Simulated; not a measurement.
Gas-phase electronic energies from the program, PBE0-D4/def2-TZVP geometries. CBS: MP2 limit from def2 TZ/QZ plus the TZ coupled-cluster correction, frozen cores. DFT in def2-TZVPP. One conformer a species, not always the lowest.

`BCC(O)[SiH3]` + `[CH3][Al]([SiH3])[SiH3]` → `[SiH3][Al]([SiH3])[SiH3]` + `BCC(C)O`  (redistribution)

| species | PBE energy (Eh) |
| --- | --- |
| `BCC(O)[SiH3]` | -470.83019 |
| `[CH3][Al]([SiH3])[SiH3]` | -864.45028 |
| `[SiH3][Al]([SiH3])[SiH3]` | -1115.71771 |
| `BCC(C)O` | -219.56773 |

Task: Work out ΔE.

Result: ΔE = (-1115.71771) + (-219.56773) − (-470.83019) − (-864.45028) = -0.00497 Eh = -3.1 kcal/mol. CCSD(T)/CBS gives -1.6 kcal/mol.

Largest T1 diagnostic among the species: 0.014.

Wall times of runs on species here: CCSD(T)/def2-TZVPP single point (4 runs), 4.6 s to 5.7 min each. They ran on 2 to 4 threads of various AMD EPYC and Arm Neoverse processors, plus one NVIDIA H100 GPU for one of the runs. Shared hosts and GPUs; development build.
